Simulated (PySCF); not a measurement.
Constitutional and geometric isomers with formula C3H6Si. Isolated molecules, 0 K electronic values unless said otherwise. One relaxed conformer stands for each flexible species; it need not be the lowest. Strings in code marks are SMILES.

All values below come from PBE-D3(BJ)/def2-TZVP (PySCF). 

A: `CC=C=[SiH2]`
B: `C#CC[SiH3]`
C: `C[SiH]1C=C1`
D: `C1=C[SiH2]C1`
E: `[SiH2]=C1CC1`
F: `[SiH3]C1C=C1`

Question: Pick the species with the highest dipole moment.

Answer: F (1.40 D); next is B (0.71 D).
